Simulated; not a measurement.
Results of a calculation; reference values are marked as such.
The berkelium ion Bk+ inside a hard spherical wall (all orbitals vanish at R), configuration held at [Rn] 5f9 7s1 and not refilled when levels cross. Level of theory: scalar-relativistic Kohn-Sham, LDA (Slater exchange, VWN5 correlation), spin-polarised, spherical densities, finite nucleus; open shells are filled with parallel spins first (spin-orbit coupling, left out, can overturn this in heavy ions); Fermi nuclear charge, rms radius 5.82 fm (estimated from 0.836 A^(1/3) + 0.57 fm) (a radial shooting solver on a logarithmic mesh with Libxc functionals). Eigenvalues in eV for spin up, with the zero of energy where the potential of the charges vanishes at infinity; a dash marks a level that is unbound or too diffuse for the functional's potential to be trusted. A positive occupied level is held by the wall or, in an anion where self-interaction has pushed it up, behind a barrier. The pressure on the wall is -dE/dV.

\begin{tabular}{lrrrrrrrrr}
R (bohr) & E (hartree) & kinetic (hartree) & e(6s) & e(6p) & e(5f) & e(7s) & e(6d, empty) & e(7p, empty) & pressure (GPa) \\ \hline
free & -32032.5269 & 38508.614 & -62.151 & -31.318 & -11.356 & -9.917 & -7.272 & -5.483 & 0 \\
20 & -32032.5269 & 38508.614 & -62.151 & -31.318 & -11.356 & -9.917 & -7.272 & -5.483 & < 0.0001 \\
15 & -32032.5269 & 38508.614 & -62.151 & -31.318 & -11.356 & -9.917 & -7.272 & -5.483 & < 0.0001 \\
12 & -32032.5269 & 38508.614 & -62.150 & -31.317 & -11.356 & -9.917 & -7.271 & -5.471 & 0.000192 \\
8 & -32032.5246 & 38508.640 & -62.054 & -31.225 & -11.261 & -9.800 & -7.161 & -4.959 & 0.111 \\
5 & -32032.4235 & 38509.247 & -60.629 & -29.916 & -9.813 & -6.628 & -5.106 & 1.884 & 12.6 \\
4 & -32032.1128 & 38510.873 & -58.201 & -27.671 & -7.190 & 0.571 & -1.137 & 14.002 & 91.3 \\
3.5 & -32031.6080 & 38513.426 & -55.319 & -24.806 & -3.939 & 9.880 & 3.752 & 27.963 & 296 \\
2.5 & -32026.3513 & 38536.990 & -37.162 & -3.362 & 16.722 & 74.675 & 36.984 & 112.22 & 4960 \\
2 & -32012.9718 & 38589.868 & -4.352 & 39.365 & 49.028 & 188.66 & 97.528 & 247.55 & 28400 \\
1.5 & -31955.2584 & 38797.598 & 116.18 & 193.60 & 139.62 & 530.90 & 291.32 & 632.64 & 246000 \\
\end{tabular}

Cost: 11 timed runs behind this took 0.37 to 0.48 s of wall time each (median 0.43 s), on one thread (processor not recorded).
